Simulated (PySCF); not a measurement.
Members of one family of related compounds. Computed, not measured: TDDFT CAM-B3LYP/def2-SVPD, vertical, gas phase, core orbitals frozen in the response (PySCF). Geometries: GFN2-xTB; one conformer of each isolated species. Triplets are in the Tamm–Dancoff approximation. 'Strongest' means the level of largest summed f among the lowest 8 singlets; it needn't be the same kind of state in each.

Task: Rank by computed lowest singlet excitation energy, highest first.
A. `O[Si@@H]1C[SiH2]CCN1`
B. `O[Si@H]1C=CCN1`
C. `O[Si@H]1CCCNC1`
D. `O=CN1CCC[Si@@H]1O`

Result: A (6.22 eV), B (6.00 eV), D (5.52 eV), C (5.35 eV).

| SMILES | S1 (eV) | strongest (eV) | T1 (eV) | f (strongest) | first f ≥ 0.01 (nm) | HOMO (eV) | S1 mainly |
| --- | --- | --- | --- | --- | --- | --- | --- |
| O[Si@@H]1C[SiH2]CCN1 | 6.22 | 7.56 | 6.00 | 0.03 | 190 | -8.25 | H→L+1 (55%) |
| O[Si@H]1C=CCN1 | 6.00 | 7.04 | 4.40 | 0.15 | 207 | -8.33 | H→L (88%) |
| O=CN1CCC[Si@@H]1O | 5.52 | 6.89 | 5.01 | 0.17 | 180 | -8.91 | H→L+2 (40%) |
| O[Si@H]1CCCNC1 | 5.35 | 6.71 | 5.20 | 0.04 | 199 | -7.20 | H→L (82%) |

H and L stand for HOMO and LUMO.

Mean S1 by what the SMILES shows (count): single bonds only 5.78 eV (2); a double or triple bond but no aromatic ring 5.76 eV (2).

Without π bonds the low states are Rydberg-like; a valence basis with one diffuse set may place them up to an eV too high.

Timing: 4 timed runs behind this (TDDFT CAM-B3LYP/def2-SVPD; inputs of 13 to 18 atoms) took 38 to 83 s of wall time each, on one thread of Arm Neoverse V1. The hosts were shared with other jobs.
